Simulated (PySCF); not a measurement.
Compound: C7H11 (doublet state).
Cartesian coordinates in Å at the GFN2-xTB level; atoms count from 1:
```
atom  x, y, z in Å
C1     2.132   -0.187   -0.284
C2     0.689   -0.490   -0.131
C3     0.001   -1.572   -0.644
C4    -1.330   -1.527   -0.310
C5    -1.619   -0.311    0.506
C6    -0.256    0.404    0.627
C7    -0.289    1.828    0.063
H8     2.557    0.159    0.659
H9     2.289    0.606   -1.020
H10    2.677   -1.068   -0.617
H11    0.456   -2.353   -1.231
H12   -2.084   -2.242   -0.581
H13   -2.030   -0.575    1.485
H14   -2.360    0.328    0.016
H15    0.056    0.468    1.677
H16   -0.560    1.808   -0.990
H17   -1.021    2.429    0.600
H18    0.684    2.302    0.163
```

The species is `CC1=C[CH]C[C@@H]1C` [radical].

Level of theory: UKS B3LYP, pcH-1 on C H, non-relativistic, mean-field spin-orbit, GIAO in PySCF 2.14.0. Geometry: GFN2-xTB; no solvent, vibrations or thermal averaging. The geometry wasn't refined by DFT: couplings that depend on bond lengths, twists or pyramidal angles can differ widely from those at the functional's own minimum. The SCF solution wasn't tested for stability. ⟨S²⟩ is 0.774 where a pure state has 0.75.

The Mulliken spin populations are largest on C4 (+0.64), C2 (+0.62) and C3 (-0.24). The positive populations add up to 1.42 and the negative ones to -0.42, together 2S = 1. The angles at C4 add up to 360.0°, so it is planar; its axial dipolar tensor and the negative coupling of its proton fit spin in a p orbital normal to that plane.

(1) McConnell's relation a(H) = Q·ρ ties the coupling of a proton on a planar π carbon to the spin population of that carbon. What Q do the computed values give?

(2) How do the β-proton couplings of this frozen conformer go with θ, the angle between the C–H bond and the normal to the plane of the spin centre's three neighbours, both seen down the bond from centre to carbon?

(3) What would the freely rotating methyl group on C1 show?

Answers

(1) 
```tsv
H	C	ρ(C)	a(H) (G)	a/ρ (G)
H11	C3	-0.241	+3.67	-15.2
H12	C4	+0.640	-14.92	-23.3
```

A least-squares line through the origin gives Q = -22.3 G with Mulliken populations. In every row coupling and population have opposite signs. Where ρ is negative the coupling is positive.

(2) 
| β H | on | centre | θ (°) | cos²θ | a (G) |
| --- | --- | --- | --- | --- | --- |
| H8 | C1 | C2 | 47 | 0.46 | +15.51 |
| H9 | C1 | C2 | 14 | 0.94 | +30.74 |
| H10 | C1 | C2 | 74 | 0.08 | +3.39 |
| H15 | C6 | C2 | 29 | 0.77 | +20.71 |
| H13 | C5 | C4 | 31 | 0.74 | +23.77 |
| H14 | C5 | C4 | 30 | 0.74 | +23.17 |

Fitting the Heller–McConnell form a = ρ(B0 + B2 cos²θ), with Mulliken ρ = 0.62 and 0.64, gives B0 = 1.7 G and B2 = 47.5 G, with a largest miss of 2.9 G.

(3) Three equal couplings, a 1:3:3:1 quartet. The mean of the three values of this geometry estimates the splitting: 16.5 G, or 46.4 MHz (three bonds 120° apart have a mean cos²θ of 1/2 at any torsion).

Couplings in gauss use g_iso = 2.0026.

Timing: the PySCF run behind this (18 atoms in its input) needed 68 s (wall time) on one thread of Arm Neoverse V2, with a peak memory of 1 GiB. The host was shared, so the time is rough.
